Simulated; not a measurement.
Results of a calculation; reference values are marked as such.
Species: Cm I. Configuration: [Rn] 5f7 6d1 7s2. Level of theory: scalar-relativistic Kohn-Sham, r2SCAN, spin-unpolarised, spherical densities, finite nucleus; meta-GGA in the generalised Kohn-Sham scheme; Fermi nuclear charge, rms radius 5.8153 fm (a radial shooting solver on a logarithmic mesh with Libxc functionals). Some entries of the table are withheld. Estimate them.

orbital  occ.  eigenvalue (hartree)  <r> (bohr)  <1/r> (bohr^-1)
1s          2                   (1)     0.01280            132.6
2s          2             -901.5917     0.05370            31.31
2p          6             -737.6751     0.05065              (2)
3s          2             -231.4575      0.1386            11.51
3p          6             -186.2660      0.1438            9.888
3d         10             -149.4249      0.1312            9.116
4s          2                   (3)      0.2988            5.029
4p          6             -46.09382      0.3233            4.382
4d         10             -32.00363      0.3349            3.954
4f         14                   (4)      0.3276              (5)
5s          2                   (6)      0.6152            2.290
5p          6              -9.26623      0.6932            1.968
5d         10              -4.53876      0.8048            1.650
6s          2              -2.10372       1.351           0.9804
6p          6              -0.98725       1.681           0.7697
5f          7              -0.24932       1.229            1.093
7s          2              -0.16989       3.876           0.3218
6d          1              -0.07029       3.163           0.4174

Answer. 
(1) 1s eigenvalue (hartree): -4734.921
(2) 2p <1/r> (bohr^-1): 25.51
(3) 4s eigenvalue (hartree): -60.87839
(4) 4f eigenvalue (hartree): -17.42226
(5) 4f <1/r> (bohr^-1): 3.612
(6) 5s eigenvalue (hartree): -13.91667

The calculation behind this took 0.15 s (wall time) on one thread (processor not recorded).
